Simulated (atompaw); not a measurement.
**helium (He): PAW (atompaw) pseudisation with PBE, non-relativistic reference atom.**

Input for atompaw 4.2.0.5:

```
He 2
GGA-PBE loggrid 1500 logderivrange -5 5 251
1 0 0 0 0 0
1 0 1
0 0 0
v
0
0.65 0.60 0.40 0.55
y
-2
n
custom rrkj gramschmidtortho sinc
1 0.5 vpsmatchnc
0.65
0.65
PWSCFOUT
UPFDX 0.0125d0 UPFXMIN -7.d0 UPFZMESH 2.d0
END
```

Command:

```bash
atompaw < He.input > He.log
```

The program printed (summary file):

```
Completed calculations for He (AE)

 Exchange-correlation type: GGA, Perdew-Burke-Ernzerhof

 Radial integration grid is logarithmic
 r0 =   3.3613967E-03 h =   6.7227934E-03   n =      1500 rmax =   8.0000000E+01

 Non-relativistic calculation

 AEatom converged in  16 iterations
   nz     =   2.00
   delta  =       3.460181265045E-17

 All Electron Orbital energies:
  n  l      occupancy      energy
  1  0      1.0000000E+00 -2.8758664E+00

 Total energy
   Total                    :       -3.80409111083426

 ---
 Completed calculations for He (SC)

 Exchange-correlation type: GGA, Perdew-Burke-Ernzerhof

 Radial integration grid is logarithmic
 r0 =   3.3613967E-03 h =   6.7227934E-03   n =      1500 rmax =   8.0000000E+01

 Non-relativistic calculation

 SCatom converged in   1 iterations
   nz     =   2.00
   delta  =       8.479033669729E-20

 Valence Electron Orbital energies:
  n  l      occupancy      energy
   1  0      1.0000000E+00 -2.8758664E+00

 Total energy
   Total                    :       -3.80409111087705
   Valence                  :       -3.80409111087705

 PAW parameters:
       lmax =            0
         rc =   0.65058581154326978
        irc =          785
   rc_shape =   0.59990151369771372
    rc_vloc =   0.39965832573464566
    rc_core =   0.54941677842352976
   Vloc: VPS match (norm-conservation) with l= 1;e=   5.0000E-01
   Projector type: RRKJ pseudization + Gram-Schmidt ortho.
   Sinc^2 compensation charge shape zeroed at   5.9990E-01

 Number of basis functions     2
 No.   n  nodes  l      Energy         Cp coeff         Occ
  1    1    0    0   -0.2875866E+01  0.1000000E+01  0.1000000E+01
  2  999    1    0   -0.2000000E+01  0.7865415E-03  0.0000000E+00

 Eigenvalues of overlap operator (in the basis of projectors):
    1        1.87975955E+00
    2        7.22858083E+03

 Orbital leakage outside PAW augmentation regions
   orb  is_core?  %out_of_sphere
   1 0    F          54.00

 Summary of PAW energies
   Total valence energy     :     -3.80409110957483
   Smooth energy            :      8.15498498870800
   One center               :    -11.95907609828284
   Smooth kinetic           :      3.29386375353709
   Vloc energy              :     -0.63843664795740
   Smooth exch-corr         :     -0.94990868459620
   One-center xc            :     -0.06238202845913
```

The run took about 0.26 s on one core of a shared server CPU.
